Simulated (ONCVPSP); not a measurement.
## Pseudopotential generation for thulium: ONCV, LDA (Perdew-Zunger), fully relativistic.

The input file (ONCVPSP 4.0.1):

```
# ATOM AND REFERENCE CONFIGURATION
# atsym  z   nc   nv     iexc    psfile
  Tm 69.00    9    4        3      upf
#
#   n    l    f
    1    0    2.00
    2    0    2.00
    2    1    6.00
    3    0    2.00
    3    1    6.00
    3    2   10.00
    4    0    2.00
    4    1    6.00
    4    2   10.00
    4    3   13.00
    5    0    2.00
    5    1    6.00
    6    0    2.00
#
# PSEUDOPOTENTIAL AND OPTIMIZATION
# lmax
    3
#
#   l,   rc,      ep,       ncon, nbas, qcut
    0    1.95    0.00    3    7    7.50
    1    2.15    0.00    3    7    7.00
    2    2.00    0.04    3    7    4.80
    3    1.05    0.00    4    8   17.20
#
# LOCAL POTENTIAL
# lloc, lpopt,  rc(5),   dvloc0
    4    5    0.85    0.00
#
# VANDERBILT-KLEINMAN-BYLANDER PROJECTORs
# l, nproj, debl
    0    2    0.50
    1    3    2.10
    2    1    2.60
    3    3    1.00
#
# MODEL CORE CHARGE
# icmod, fcfact, rcfact
    2    0.45    0.80
#
# LOG DERIVATIVE ANALYSIS
# epsh1, epsh2, depsh
   -3.00    5.00    0.02
#
# OUTPUT GRID
# rlmax, drl
    6.00    0.01
#
# TEST CONFIGURATIONS
# ncnf
    4
# nvcnf
#   n    l    f
    4
    4    3   13.00
    5    0    2.00
    5    1    6.00
    6    0    1.00
#
    4
    4    3   13.00
    5    0    2.00
    5    1    6.00
    6    0    0.00
#
    4
    4    3   12.00
    5    0    2.00
    5    1    6.00
    6    0    0.00
#
    5
    4    3   12.00
    5    0    2.00
    5    1    6.00
    6    0    2.00
    5    2    1.00
#
```

Command:

```bash
oncvpspr.x < Tm.dat > Tm.out
```

Resulting log (shortened: citation, most of the input echo, consistency checks and plot data are left out):

```
ONCVPSP  (Optimized Norm-Conservinng Vanderbilt PSeudopotential)
relativistic version 4.0.1

#   n    l    f        energy (Ha)
    1    0    2.00    -2.1743381D+03
    2    0    2.00    -3.6667247D+02
    2    1    6.00    -3.1361611D+02    -3.4959908D+02
    3    0    2.00    -8.2385277D+01
    3    1    6.00    -6.7264605D+01    -7.4860160D+01
    3    2   10.00    -5.2726552D+01    -5.4387962D+01
    4    0    2.00    -1.6207012D+01
    4    1    6.00    -1.1460138D+01    -1.3182386D+01
    4    2   10.00    -6.1633708D+00    -6.4766711D+00
    4    3   13.00    -1.0250186D-01    -1.4656108D-01
    5    0    2.00    -1.9637974D+00
    5    1    6.00    -9.3391394D-01    -1.1457106D+00
    6    0    2.00    -1.4843042D-01

Reference configufation results
  iterations    38
  all-electron total energy (Ha)   -1.35737027D+04

Begin loop to  construct optimized pseudo wave functions
and semi-local pseudopoentials for all angular momenta

Calculating optimized projector #   1

 for l=   0

    Fraction of norm inside rc  0.943409
    Optimizing pswf for qcut=   7.50 a_B^-1,  ecut=  28.10 Ha
    Residual kinetic energy error=  8.93D-08 Ha

    Energy error per electron        Cutoff
         Ha          eV             Ha
         0.01000     0.27211       13.05
         0.00100     0.02721       17.32
         0.00010     0.00272       20.70
         0.00001     0.00027       23.35

Calculating optimized projector #   2

 for l=   0

    Fraction of norm inside rc  0.048167
    Optimizing pswf for qcut=   7.50 a_B^-1,  ecut=  28.10 Ha
    Residual kinetic energy error=  1.92D-08 Ha

    Energy error per electron        Cutoff
         Ha          eV             Ha
         0.01000     0.27211        8.78
         0.00100     0.02721       14.46
         0.00010     0.00272       18.56
         0.00001     0.00027       21.90

   Wellstate for l =  1  n =  7 kap= -2
     eigenvalue =   1.1661
     asymptotic potential =   1.6661
     half-point radius =  4.5708

   Wellstate for l =  1  n =  8 kap= -2
     eigenvalue =   3.2661
     asymptotic potential =   3.7661
     half-point radius =  3.9724

Calculating optimized projector #   1

 for l=   1

    Fraction of norm inside rc  0.877997
    Optimizing pswf for qcut=   7.01 a_B^-1,  ecut=  24.55 Ha
    Residual kinetic energy error=  6.02D-08 Ha

    Energy error per electron        Cutoff
         Ha          eV             Ha
         0.01000     0.27211        5.95
         0.00100     0.02721        7.96
         0.00010     0.00272       15.66
         0.00001     0.00027       18.93

Calculating optimized projector #   2

 for l=   1

    Fraction of norm inside rc  0.115306
    Optimizing pswf for qcut=   7.01 a_B^-1,  ecut=  24.55 Ha
    Residual kinetic energy error=  1.26D-07 Ha

    Energy error per electron        Cutoff
         Ha          eV             Ha
         0.01000     0.27211        5.70
         0.00100     0.02721       10.35
         0.00010     0.00272       16.78
         0.00001     0.00027       20.03

Calculating optimized projector #   3

 for l=   1

    Fraction of norm inside rc  0.142409
    Optimizing pswf for qcut=   7.01 a_B^-1,  ecut=  24.55 Ha
    Residual kinetic energy error=  1.76D-06 Ha

    Energy error per electron        Cutoff
         Ha          eV             Ha
         0.01000     0.27211        7.43
         0.00100     0.02721       16.05
         0.00010     0.00272       20.26
         0.00001     0.00027       22.82

   Wellstate for l =  1  n =  7 kap=  1
     eigenvalue =   0.9543

   Wellstate for l =  1  n =  8 kap=  1
     eigenvalue =   3.2204

Calculating optimized projector #   1

 for l=   1

    Fraction of norm inside rc  0.921470
    Optimizing pswf for qcut=   7.01 a_B^-1,  ecut=  24.55 Ha
    Residual kinetic energy error=  3.77D-08 Ha

    Energy error per electron        Cutoff
         Ha          eV             Ha
         0.01000     0.27211        7.33
         0.00100     0.02721        9.43
         0.00010     0.00272       11.37
         0.00001     0.00027       16.63

Calculating optimized projector #   2

 for l=   1

    Fraction of norm inside rc  0.131833
    Optimizing pswf for qcut=   7.01 a_B^-1,  ecut=  24.55 Ha
    Residual kinetic energy error=  1.10D-07 Ha

    Energy error per electron        Cutoff
         Ha          eV             Ha
         0.01000     0.27211        6.68
         0.00100     0.02721        8.91
         0.00010     0.00272       15.26
         0.00001     0.00027       19.37

Calculating optimized projector #   3

 for l=   1

    Fraction of norm inside rc  0.151388
    Optimizing pswf for qcut=   7.01 a_B^-1,  ecut=  24.55 Ha
    Residual kinetic energy error=  1.87D-06 Ha

    Energy error per electron        Cutoff
         Ha          eV             Ha
         0.01000     0.27211        7.66
         0.00100     0.02721       11.87
         0.00010     0.00272       19.88
         0.00001     0.00027       22.76

WARNING wellstate: moderately localized bound state found for n= 5 l=  2
WARNING scattering state with energy  0.05000000
WARNING will be used for the first projector

   Wellstate for l =  2  n =  5 kap= -3
     eigenvalue =   0.0500
     asymptotic potential =   0.5500
     half-point radius =  3.8616

Calculating optimized projector #   1

 for l=   2

    Fraction of norm inside rc  0.415265
    Optimizing pswf for qcut=   4.80 a_B^-1,  ecut=  11.50 Ha
    Residual kinetic energy error=  1.16D-04 Ha

    Energy error per electron        Cutoff
         Ha          eV             Ha
         0.01000     0.27211        6.94
         0.00100     0.02721        9.42
         0.00010     0.00272       11.92
         0.00001     0.00027       39.34

   Wellstate for l =  2  n =  5 kap=  2
     eigenvalue =   0.0400

Calculating optimized projector #   1

 for l=   2

    Fraction of norm inside rc  0.436626
    Optimizing pswf for qcut=   4.80 a_B^-1,  ecut=  11.50 Ha
    Residual kinetic energy error=  1.74D-04 Ha

    Energy error per electron        Cutoff
         Ha          eV             Ha
         0.01000     0.27211        7.25
         0.00100     0.02721        9.76
         0.00010     0.00272       12.43
         0.00001     0.00027       43.39

   Wellstate for l =  3  n =  5 kap= -4
     eigenvalue =   0.8975
     asymptotic potential =   1.3975
     half-point radius =  3.9669

   Wellstate for l =  3  n =  6 kap= -4
     eigenvalue =   1.8975
     asymptotic potential =   2.3975
     half-point radius =  3.9835

Calculating optimized projector #   1

 for l=   3

    Fraction of norm inside rc  0.773947
    Optimizing pswf for qcut=  17.19 a_B^-1,  ecut= 147.74 Ha
    Residual kinetic energy error=  1.08D-04 Ha

    Energy error per electron        Cutoff
         Ha          eV             Ha
         0.01000     0.27211      107.03
         0.00100     0.02721      121.58
         0.00010     0.00272      174.84

Calculating optimized projector #   2

 for l=   3

    Fraction of norm inside rc  0.041684
    Optimizing pswf for qcut=  17.19 a_B^-1,  ecut= 147.74 Ha
    Residual kinetic energy error=  4.55D-07 Ha

    Energy error per electron        Cutoff
         Ha          eV             Ha
         0.01000     0.27211       88.77
         0.00100     0.02721      108.66
         0.00010     0.00272      123.49
         0.00001     0.00027      135.37

Calculating optimized projector #   3

 for l=   3

    Fraction of norm inside rc  0.036914
    Optimizing pswf for qcut=  17.19 a_B^-1,  ecut= 147.74 Ha
    Residual kinetic energy error=  1.43D-06 Ha

    Energy error per electron        Cutoff
         Ha          eV             Ha
         0.01000     0.27211       93.19
         0.00100     0.02721      113.21
         0.00010     0.00272      128.46
         0.00001     0.00027      139.30

   Wellstate for l =  3  n =  5 kap=  3
     eigenvalue =   0.8534

   Wellstate for l =  3  n =  6 kap=  3
     eigenvalue =   1.8944

Calculating optimized projector #   1

 for l=   3

    Fraction of norm inside rc  0.788297
    Optimizing pswf for qcut=  17.19 a_B^-1,  ecut= 147.74 Ha
    Residual kinetic energy error=  4.85D-05 Ha

    Energy error per electron        Cutoff
         Ha          eV             Ha
         0.01000     0.27211      108.35
         0.00100     0.02721      122.72
         0.00010     0.00272      136.70

Calculating optimized projector #   2

 for l=   3

    Fraction of norm inside rc  0.038730
    Optimizing pswf for qcut=  17.19 a_B^-1,  ecut= 147.74 Ha
    Residual kinetic energy error=  5.87D-07 Ha

    Energy error per electron        Cutoff
         Ha          eV             Ha
         0.01000     0.27211       89.18
         0.00100     0.02721      109.23
         0.00010     0.00272      124.22
         0.00001     0.00027      136.17

Calculating optimized projector #   3

 for l=   3

    Fraction of norm inside rc  0.035771
    Optimizing pswf for qcut=  17.19 a_B^-1,  ecut= 147.74 Ha
    Residual kinetic energy error=  1.66D-06 Ha

    Energy error per electron        Cutoff
         Ha          eV             Ha
         0.01000     0.27211       93.73
         0.00100     0.02721      113.74
         0.00010     0.00272      128.93
         0.00001     0.00027      139.79

Construct Vanderbilt / Kleinmman-Bylander projectors

B matrix Hermiticity error, ll=  0  kap= -1
   1   2    1.6237D-04

  Orthonormal projector coefficients  1.9111E+01  1.2759E+00

B matrix Hermiticity error, ll=  1  kap= -2
   1   2   -2.1039D-04
   1   3    3.9355D-04
   2   3    1.3442D-04

  Orthonormal projector coefficients  1.7137E+01  2.2722E+00  2.1788E-01

B matrix Hermiticity error, ll=  1  kap=  1
   1   2   -2.4646D-04
   1   3    4.5736D-04
   2   3    1.4382D-04

  Orthonormal projector coefficients  1.7017E+01  2.2417E+00  2.0056E-01

B matrix Hermiticity error, ll=  3  kap= -4
   1   2    1.9311D-04
   1   3   -3.8527D-04
   2   3    5.1735D-05

  Orthonormal projector coefficients -3.4694E+01 -1.6681E+01 -4.1063E+00

B matrix Hermiticity error, ll=  3  kap=  3
   1   2    1.9853D-04
   1   3   -3.9474D-04
   2   3    4.9896D-05

  Orthonormal projector coefficients -3.7603E+01 -1.8015E+01 -4.6787E+00

 Orthonormal scalar projector coefficients, l =  1
  1.7079E+01  2.2682E+00  2.1541E-01  8.0374E-03  4.9452E-05  1.7810E-05

 Orthonormal spin-orbit projector coefficients, l =  1
 -7.6426E-01  7.4013E-01  1.3257E-01  5.9492E-03 -1.8090E-03 -5.8560E-04

 Orthonormal scalar projector coefficients, l =  2
  5.7705E+00  1.1378E-03

 Orthonormal spin-orbit projector coefficients, l =  2
 -1.2564E-01  3.4837E-02

 Orthonormal scalar projector coefficients, l =  3
 -3.5697E+01 -1.7234E+01 -4.3790E+00 -2.3545E-01 -2.8802E-04 -9.1268E-06

 Orthonormal spin-orbit projector coefficients, l =  3
  2.3828E+00 -1.0630E+00  6.5744E-02 -2.1524E-02  1.3059E-02 -1.3193E-03

Model core correction analysis
  based on d2Exc/dn_idn_j

d2excae - all-electron derivatives

   -1.674849D-02   -9.486459D-03   -7.146384D-03   -1.062002D-03
   -9.486408D-03   -1.841531D-02   -1.602910D-02   -1.289247D-03
   -7.146342D-03   -1.602910D-02   -1.615213D-02   -2.638441D-03
   -1.061845D-03   -1.289211D-03   -2.638140D-03   -2.329429D-02

d2excps - pseudofunction derivatives with no core correction

   -3.790523D-02   -1.766626D-02   -1.255576D-02   -1.717093D-03
   -1.766643D-02   -2.477379D-02   -2.167711D-02   -1.731698D-03
   -1.255593D-02   -2.167698D-02   -2.160406D-02   -3.413204D-03
   -1.716879D-03   -1.731634D-03   -3.412723D-03   -2.530140D-02

rms 2nd derivative error    6.983844E-03

amplitude prefactor, scale prefactor
    6.3061    1.2852

d2excps - pseudofunction derivatives with core correction

   -2.447211D-02   -1.371377D-02   -1.030735D-02   -1.422105D-03
   -1.371386D-02   -2.227157D-02   -2.010869D-02   -1.569173D-03
   -1.030745D-02   -2.010853D-02   -2.058938D-02   -3.314087D-03
   -1.421879D-03   -1.569102D-03   -3.313603D-03   -2.529025D-02

rms 2nd derivative error    3.432723E-03

Pseudoatom total energy -215.465449

Diagnostic tests using Vanderbilt-Kleinman-Bylander pseudopotentials
  relativistic with J = L +/- 1/2 projectors

   l  kap   rcore       rmatch      e in        delta e    norm test   slope test

   0  -1   1.9610948   2.0206379  -1.9637974   0.0000008   1.0001626   1.0001561
   0  -1   1.9610948   2.0206379  -0.1484304   0.0000023   1.0000346   1.0000229

   1  -2   2.1580738   2.2235976  -0.9339139  -0.0000009   1.0001126   1.0001194
   1   1   2.1580738   2.2235976  -1.1457106   0.0000003   1.0001324   1.0001307
   1  -2   2.1580738   2.2235976   1.1660861   0.0000322   1.0002089   1.0002089
   1   1   2.1580738   2.2235976   1.1204198   0.0000335   1.0001950   1.0001950
   1  -2   2.1580738   2.2235976   3.2660860   0.0000312   1.0003446   1.0003446
   1   1   2.1580738   2.2235976   3.2115420   0.0000229   1.0003351   1.0003351

   2  -3   2.0085864   2.0695715   0.0500000  -0.0000305   1.0000016   1.0000016
   2   2   2.0085864   2.0695715   0.0352468  -0.0000379   1.0000025   1.0000025

   3  -4   1.0527097   1.0846722  -0.1025019  -0.0000466   1.0003714   1.0003948
   3   3   1.0527097   1.0846722  -0.1465611   0.0000346   1.0004221   1.0002607
   3  -4   1.0527097   1.0846722   0.8974981  -0.0000292   1.0005925   1.0005925
   3   3   1.0527097   1.0846722   0.8943579  -0.0000239   1.0006074   1.0006074
   3  -4   1.0527097   1.0846722   1.8974981   0.0000100   1.0006803   1.0006803
   3   3   1.0527097   1.0846722   1.8939859   0.0000223   1.0006803   1.0006803

Diagnostic tests using Vanderbilt-Kleinman-Bylander pseudopotentials
  relativistic with scalar and spin-orbit non-local projectors

   l  kap   rcore       rmatch      e in        delta e    norm test   slope test

   0  -1   1.9610948   2.0206379  -1.9637974   0.0000008   1.0001626   1.0001561
   0  -1   1.9610948   2.0206379  -0.1484304   0.0000023   1.0000346   1.0000229

   1  -2   2.1580738   2.2235976  -0.9339139  -0.0001002   1.0001256   1.0000465
   1   1   2.1580738   2.2235976  -1.1457106  -0.0001472   1.0000547   0.9999578
   1  -2   2.1580738   2.2235976   1.1660861   0.0000550   1.0002288   1.0002288
   1   1   2.1580738   2.2235976   1.1204198  -0.0001764   1.0002588   1.0002588
   1  -2   2.1580738   2.2235976   3.2660860  -0.0001199   1.0003982   1.0003982
   1   1   2.1580738   2.2235976   3.2115420  -0.0003362   1.0003404   1.0003404

   2  -3   2.0085864   2.0695715   0.0500000  -0.0003485   1.0000991   1.0000991
   2   2   2.0085864   2.0695715   0.0352468  -0.0003664   1.0001041   1.0001041

   3  -4   1.0527097   1.0846722  -0.1025019   0.0001403   1.0004363   1.0006122
   3   3   1.0527097   1.0846722  -0.1465611  -0.0002028   1.0003379   0.9999982
   3  -4   1.0527097   1.0846722   0.8974981   0.0000404   1.0006589   1.0006589
   3   3   1.0527097   1.0846722   0.8943579  -0.0000936   1.0005260   1.0005260
   3  -4   1.0527097   1.0846722   1.8974981   0.0000128   1.0006765   1.0006765
   3   3   1.0527097   1.0846722   1.8939859   0.0000223   1.0006966   1.0006966

Ghost test for J = L + 1/2

 Testing for bound ghosts
   n   l    E NL Schr. Eq   E Basis Diag.   E Cutoff

       0                       -9.890656     49.48  WARNING - GHOST(-)
   1   0       -1.963797       -1.963750     49.48
   2   0       -0.148428       -0.099258     49.48

   2   1       -0.933915       -0.933903     65.31

   3   2       -0.032628       -0.003720     45.38

   4   3       -0.102548       -0.094742    445.49

 Testing for highly-localized positive-energy ghosts
       l    <radius>/rc     E Basis Diag.   E Cutoff

       1        0.189434        4.993810     65.31  WARNING - GHOST(+)

Ghost test for J = L - 1/2

 Testing for bound ghosts
   n   l    E NL Schr. Eq   E Basis Diag.   E Cutoff

       0                       -9.890656     49.48  WARNING - GHOST(-)
   1   0       -1.963797       -1.963750     49.48
   2   0       -0.148428       -0.099258     49.48

   2   1       -1.145710       -1.145703     65.31

   3   2       -0.039790       -0.014807     45.38

   4   3       -0.146526       -0.140000    445.49

 Testing for highly-localized positive-energy ghosts
       l    <radius>/rc     E Basis Diag.   E Cutoff

       1        0.494428        6.156096     65.31  WARNING - GHOST(+)

Test configuration 0

   n   l kap    f        eae           eps        diff
   1   0  -1  2.0000-2174.33814531
   2   0  -1  2.0000 -366.67246915
   2   1  -2  4.0000 -313.61610773
   2   1   1  2.0000 -349.59907501
   3   0  -1  2.0000  -82.38527683
   3   1  -2  4.0000  -67.26460532
   3   1   1  2.0000  -74.86015994
   3   2  -3  6.0000  -52.72655173
   3   2   2  4.0000  -54.38796161
   4   0  -1  2.0000  -16.20701169
   4   1  -2  4.0000  -11.46013765
   4   1   1  2.0000  -13.18238588
   4   2  -3  6.0000   -6.16337083
   4   2   2  4.0000   -6.47667113
   4   3  -4  7.4286   -0.10250186   -0.10254845   -4.66E-05
   4   3   3  5.5714   -0.14656108   -0.14652645    3.46E-05
   5   0  -1  2.0000   -1.96379736   -1.96379654    8.21E-07
   5   1  -2  4.0000   -0.93391394   -0.93391487   -9.24E-07
   5   1   1  2.0000   -1.14571064   -1.14571033    3.11E-07
   6   0  -1  2.0000   -0.14843042   -0.14842809    2.33E-06

    Total energies and differences
      AE_ref= -1.35737027E+04  AE_tst= -1.35737027E+04  dif=  0.00E+00
      PS_ref= -2.15465449E+02  PS_tst= -2.15465449E+02  dif=  9.61E-12
      PSP excitation error= -9.61E-12

Test configuration 1

   n   l kap    f        eae           eps        diff
   1   0  -1  2.0000-2174.58641289
   2   0  -1  2.0000 -366.91960765
   2   1  -2  4.0000 -313.86335963
   2   1   1  2.0000 -349.84644870
   3   0  -1  2.0000  -82.63096320
   3   1  -2  4.0000  -67.51029976
   3   1   1  2.0000  -75.10592998
   3   2  -3  6.0000  -52.97238951
   3   2   2  4.0000  -54.63383153
   4   0  -1  2.0000  -16.45328173
   4   1  -2  4.0000  -11.70669939
   4   1   1  2.0000  -13.42873360
   4   2  -3  6.0000   -6.41021212
   4   2   2  4.0000   -6.72343658
   4   3  -4  7.4286   -0.34985999   -0.34996443   -1.04E-04
   4   3   3  5.5714   -0.39397134   -0.39399788   -2.65E-05
   5   0  -1  2.0000   -2.21406916   -2.21382690    2.42E-04
   5   1  -2  4.0000   -1.18323382   -1.18308789    1.46E-04
   5   1   1  2.0000   -1.39560399   -1.39539677    2.07E-04
   6   0  -1  1.0000   -0.34717649   -0.34712886    4.76E-05

    Total energies and differences
      AE_ref= -1.35737027E+04  AE_tst= -1.35734558E+04  dif=  2.47E-01
      PS_ref= -2.15465449E+02  PS_tst= -2.15219789E+02  dif=  2.46E-01
      PSP excitation error=  1.23E-03

Test configuration 2

   n   l kap    f        eae           eps        diff
   1   0  -1  2.0000-2174.87558999
   2   0  -1  2.0000 -367.20651760
   2   1  -2  4.0000 -314.15042771
   2   1   1  2.0000 -350.13373071
   3   0  -1  2.0000  -82.91545828
   3   1  -2  4.0000  -67.79480170
   3   1   1  2.0000  -75.39055746
   3   2  -3  6.0000  -53.25711903
   3   2   2  4.0000  -54.91861361
   4   0  -1  2.0000  -16.73867984
   4   1  -2  4.0000  -11.99254616
   4   1   1  2.0000  -13.71424998
   4   2  -3  6.0000   -6.69647729
   4   2   2  4.0000   -7.00958646
   4   3  -4  7.4286   -0.63662017   -0.63694256   -3.22E-04
   4   3   3  5.5714   -0.68081884   -0.68107072   -2.52E-04
   5   0  -1  2.0000   -2.50493008   -2.50439426    5.36E-04
   5   1  -2  4.0000   -1.47151060   -1.47120392    3.07E-04
   5   1   1  2.0000   -1.68527041   -1.68481683    4.54E-04
   6   0  -1  0.0000   -0.55401856   -0.55401856    0.00E+00

    Total energies and differences
      AE_ref= -1.35737027E+04  AE_tst= -1.35730029E+04  dif=  7.00E-01
      PS_ref= -2.15465449E+02  PS_tst= -2.14767220E+02  dif=  6.98E-01
      PSP excitation error=  1.54E-03

Test configuration 3

psatom_r: WARNING lschvkbb convergence error n,l,kap,iter=   4   3  -4

ea(ii),et,emin,emax -1.025485E-01 -1.128033E-01 -1.128033E-01 -1.128033E-01

psatom_r: WARNING lschvkbb convergence error n,l,kap,iter=   4   3  -4

ea(ii),et,emin,emax -1.025485E-01 -9.229361E-02 -9.229361E-02 -9.229361E-02

psatom_r: WARNING lschvkbb convergence error n,l,kap,iter=   1   0  -1

ea(ii),et,emin,emax -1.978047E+00 -2.175852E+00 -2.175852E+00 -2.175852E+00

psatom_r: WARNING lschvkbb convergence error n,l,kap,iter=   2   1  -2

ea(ii),et,emin,emax -9.467806E-01 -8.521026E-01 -8.521026E-01 -8.521026E-01

psatom_r: WARNING lschvkbb convergence error n,l,kap,iter=   2   0  -1

ea(ii),et,emin,emax -1.556982E-01 -1.712680E-01 -1.712680E-01 -1.712680E-01
run_config_r: WARNING for fully non-local PS atom,
 WARNING no output for configuration 4

Test configuration 4

psatom_r: WARNING lschvkbb convergence error n,l,kap,iter=   4   3  -4

ea(ii),et,emin,emax -1.025485E-01 -1.128033E-01 -1.128033E-01 -1.128033E-01

psatom_r: WARNING lschvkbb convergence error n,l,kap,iter=   4   3  -4

ea(ii),et,emin,emax -1.025485E-01 -9.229361E-02 -9.229361E-02 -9.229361E-02

psatom_r: WARNING lschvkbb convergence error n,l,kap,iter=   1   0  -1

ea(ii),et,emin,emax -1.972142E+00 -2.169356E+00 -2.169356E+00 -2.169356E+00

psatom_r: WARNING lschvkbb convergence error n,l,kap,iter=   2   1  -2

ea(ii),et,emin,emax -9.410087E-01 -8.469078E-01 -8.469078E-01 -8.469078E-01

psatom_r: WARNING lschvkbb convergence error n,l,kap,iter=   2   0  -1

ea(ii),et,emin,emax -1.514540E-01 -1.665994E-01 -1.665994E-01 -1.665994E-01
run_config_r: WARNING for fully non-local PS atom,
 WARNING no output for configuration 5
```

Note: ghosts flagged at negative energy: s at -269.1 eV; GHOST(+) flagged for p3/2 at 135.9 eV, p1/2 at 167.5 eV. A true bound ghost makes a file unfit for plane-wave use.

The run took about 8.8 s on one core of a shared server CPU.
